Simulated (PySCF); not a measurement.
# NMR parameters of fac-Mo(tacn)(CO)3

fac-Mo(tacn)(CO)3, C9H15MoN3O3, point group C1.

Geometry:
```csv
atom,x (Å),y (Å),z (Å)
Mo1,-0.897,-0.777,-0.928
N2,-0.642,1.493,-0.632
C3,0.724,1.873,-0.985
C4,1.764,0.922,-0.402
N5,1.383,-0.484,-0.576
C6,1.719,-1.363,0.542
C7,0.717,-1.233,1.717
N8,-0.511,-0.510,1.361
C9,-0.557,0.899,1.779
C10,-1.129,1.820,0.706
H11,-1.285,1.871,-1.322
H12,0.965,2.909,-0.675
H13,0.783,1.835,-2.083
H14,2.744,1.138,-0.861
H15,1.894,1.113,0.672
H16,1.777,-0.860,-1.435
H17,2.748,-1.186,0.909
H18,1.680,-2.389,0.153
H19,1.200,-0.753,2.587
H20,0.436,-2.246,2.036
H21,-1.320,-1.011,1.717
H22,-1.151,1.023,2.701
H23,0.462,1.215,2.042
H24,-0.915,2.871,0.985
H25,-2.222,1.700,0.672
C26,-0.953,-0.808,-2.858
O27,-0.962,-0.812,-4.025
C28,-2.828,-0.831,-0.944
O29,-3.995,-0.840,-0.928
C30,-0.906,-2.710,-0.964
O31,-0.885,-3.878,-0.965
```

GIAO calculations in PySCF 2.14 on the PBE0-D3(BJ)/def2-SVP structure: isolated species, scalar relativity only through the core potential, equivalent atoms averaged; basis pcSseg-1 (def2-TZVP on Mo).

(1) Give the isotropic shieldings (ppm) with KT2, PBE0.

(2) And the chemical shifts, against references computed in the same way?

(3) Which part of the shielding of O27/O29/O31 depends on the functional?

## Answers

(1) 
```
                                          atoms                               environment    KT2   PBE0
                                    O27/O29/O31                        oxygen bonded to C  -84.1  -99.6
                                       N2/N5/N8             nitrogen bonded to 2 C, Mo, H  220.5  231.2
                                    C26/C28/C30                    carbon bonded to Mo, O  -29.8  -54.2
                             C3/C4/C6/C7/C9/C10                carbon bonded to C, N, 2 H  129.3  132.4
                                    H11/H16/H21  hydrogen on a nitrogen bonded to 2 C, Mo  27.53  28.05
H12/H13/H14/H15/H17/H18/H19/H20/H22/H23/H24/H25       hydrogen on a carbon bonded to C, N  28.35  28.58
                             HOMO–LUMO gap (eV)                                         –   2.92   4.71
```

(2) 
```csv
atoms,"nucleus, reference",KT2,PBE0
O27/O29/O31,"¹⁷O, H2O",414.7,434.1
N2/N5/N8,"¹⁵N, NH3",43.8,34.5
C26/C28/C30,"¹³C, TMS",213.0,238.6
C3/C4/C6/C7/C9/C10,"¹³C, TMS",53.9,52.0
H11/H16/H21,"¹H, TMS",3.65,3.22
H12/H13/H14/H15/H17/H18/H19/H20/H22/H23/H24/H25,"¹H, TMS",2.82,2.68
```

(3) Diamagnetic: KT2 405, PBE0 403 ppm; paramagnetic: KT2 -489, PBE0 -503 ppm. The diamagnetic part, set mainly by inner electrons, hardly moves; the paramagnetic part goes with low-lying magnetically allowed excitations and carries the spread.

Mo is described by an effective core potential, so it has no shielding of its own here; spin–orbit effects on the atoms bonded to it, which can be large, are absent, and the values of these neighbours are rough. The averaged N atoms aren't alike in the static structure (σ from 213 to 228 ppm); the average presumes fast exchange among these sites. Unscaled 17O shifts of doubly bonded oxygen tend to come out too high, by tens of ppm or more. Experimental scales use liquid or dissolved standards, which lie at an offset from isolated NH3 (liquid NH3: subtract about 20 ppm) and H2O (liquid H2O: subtract about 36 ppm).

Wall times with 31 atoms in the input: PBE0/pcSseg-1 Mo:def2-TZVP NMR shielding, 3.8 min; KT2/pcSseg-1 Mo:def2-TZVP NMR shielding, 4 min. They ran on 2 threads of Intel Xeon Platinum 8259CL. This isn't a like-for-like benchmark. The hosts were shared, so the times are rough.
